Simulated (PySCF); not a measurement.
Species: C₃H₉PSi.
Atom-mapped SMILES: `[CH3:1][Si:2]1([PH2:3])[CH2:4][CH2:5]1` (hydrogens: H6, H7, H8 on C1; H9, H10 on P3; H11, H12 on C4; H13, H14 on C5)

Computed by this run: PBE0-D3(BJ)/def2-SVP geometry optimisation, gas phase in PySCF; density fitting, grid level 1; the optimiser is geomeTRIC in internal coordinates, started from a GFN2-xTB structure with every atom displaced at random (about 0.01 Å).

Step 0: E = -20405.4359 eV
```
atom  x, y, z in Å  |  force x, y, z in eV/Å
C1      1.0496   -1.5569   -0.2244   -0.673   1.976  -0.974
Si2     0.1718    0.1513    0.0172   -0.104  -0.954  -0.387
P3      1.4010    1.9825    0.3566   -0.765   0.461   0.513
C4     -1.5329    0.1802    0.7474   -0.536   0.170  -0.002
C5     -1.5199    0.4221   -0.7782    0.520   0.422   0.649
H6      1.6268   -1.7919    0.6305    0.865  -0.394   1.291
H7      0.3095   -2.3163   -0.3919   -0.660  -0.675  -0.128
H8      1.7105   -1.5009   -1.0988    0.065  -0.032  -0.073
H9      2.1802    1.4094    1.3857    0.132  -0.137   0.377
H10     2.3554    1.6611   -0.5896    0.706  -0.203  -0.879
H11    -1.9098    1.0161    1.3533    0.259   0.032  -0.020
H12    -2.0352   -0.7378    1.0612    0.154  -0.279   0.076
H13    -1.9836   -0.3318   -1.3939   -0.119  -0.591  -0.356
H14    -1.8427    1.4185   -1.0861    0.157   0.204  -0.087
```

Step 1: E = -20405.5778 eV
```
atom  x, y, z in Å  |  force x, y, z in eV/Å
C1      1.0018   -1.5522   -0.1877    0.146  -0.019   0.201
Si2     0.1715    0.1182    0.0341   -0.100  -0.079   0.038
P3      1.3486    1.9843    0.4241    0.230  -0.100  -0.105
C4     -1.5541    0.1553    0.7273   -0.104  -0.113   0.013
C5     -1.4737    0.4517   -0.7791   -0.054  -0.220  -0.044
H6      1.6726   -1.7991    0.6620   -0.257   0.100  -0.193
H7      0.2493   -2.3542   -0.2897    0.045   0.143   0.050
H8      1.6148   -1.5443   -1.0963    0.111  -0.038  -0.154
H9      2.2616    1.3710    1.3437   -0.042   0.052  -0.025
H10     2.2436    1.8283   -0.6931   -0.127   0.004   0.147
H11    -1.8889    0.9752    1.3659    0.007   0.094   0.097
H12    -2.0185   -0.7993    1.0063    0.036   0.023   0.002
H13    -1.9118   -0.2985   -1.4517    0.060   0.038   0.045
H14    -1.7363    1.4694   -1.0766    0.050   0.114  -0.071
```

Step 2: E = -20405.5901 eV
```
atom  x, y, z in Å  |  force x, y, z in eV/Å
C1      1.0085   -1.5339   -0.1955    0.121   0.001  -0.077
Si2     0.1606    0.1176    0.0354   -0.056   0.017   0.039
P3      1.3606    1.9692    0.4246    0.053   0.019  -0.025
C4     -1.5657    0.1554    0.7319   -0.032  -0.003   0.000
C5     -1.4827    0.4424   -0.7796   -0.025  -0.012   0.020
H6      1.6629   -1.7705    0.6586   -0.055   0.009  -0.008
H7      0.2565   -2.3314   -0.2945   -0.009   0.003   0.011
H8      1.6303   -1.5292   -1.1051   -0.015  -0.012   0.023
H9      2.2656    1.3572    1.3480   -0.019  -0.002   0.006
H10     2.2459    1.7945   -0.6865   -0.018  -0.010   0.018
H11    -1.8878    0.9823    1.3745    0.017  -0.005  -0.007
H12    -2.0278   -0.7971    1.0182    0.003   0.006   0.005
H13    -1.9123   -0.3127   -1.4487    0.014  -0.006   0.011
H14    -1.7341    1.4620   -1.0920    0.023  -0.003  -0.014
```

Problem. Estimate the geometry and energy of step 3. (The exact step hangs on the optimiser's Hessian estimate; all steps are aligned on step 2, rigid shifts and turns removed.)

Solution. E = -20405.5916 eV, largest force 0.066 eV/Å
```
atom  x, y, z in Å  |  force x, y, z in eV/Å
C1      1.0139   -1.5267   -0.2019    0.019   0.018  -0.061
Si2     0.1558    0.1198    0.0369   -0.004   0.001   0.019
P3      1.3654    1.9667    0.4227   -0.006   0.031  -0.005
C4     -1.5706    0.1579    0.7347    0.007  -0.010  -0.012
C5     -1.4874    0.4390   -0.7779   -0.008   0.020   0.016
H6      1.6597   -1.7619    0.6566    0.005  -0.013   0.031
H7      0.2625   -2.3243   -0.3023   -0.009  -0.014  -0.001
H8      1.6388   -1.5216   -1.1086   -0.009   0.004   0.017
H9      2.2588    1.3498    1.3532   -0.005  -0.008   0.008
H10     2.2495    1.7754   -0.6842    0.014  -0.011  -0.008
H11    -1.8864    0.9881    1.3760    0.004  -0.002  -0.008
H12    -2.0325   -0.7928    1.0259   -0.007   0.004   0.005
H13    -1.9125   -0.3209   -1.4437    0.000  -0.010   0.002
H14    -1.7344    1.4573   -1.0984   -0.002  -0.011  -0.004
```

The energy changes by -0.0015 eV. The first-order estimate −F·Δx gives -0.0025 eV and the mean of the old and new forces, exact on a quadratic surface, -0.0016 eV. The step makes an angle of 70° with the force vector and moves no atom by more than 0.020 Å.

What follows is the cost of the whole optimisation. The run took 86 s on an Arm Neoverse N1 with one thread, no GPU, shared host, and the process peaked at 0.49 GiB of memory.
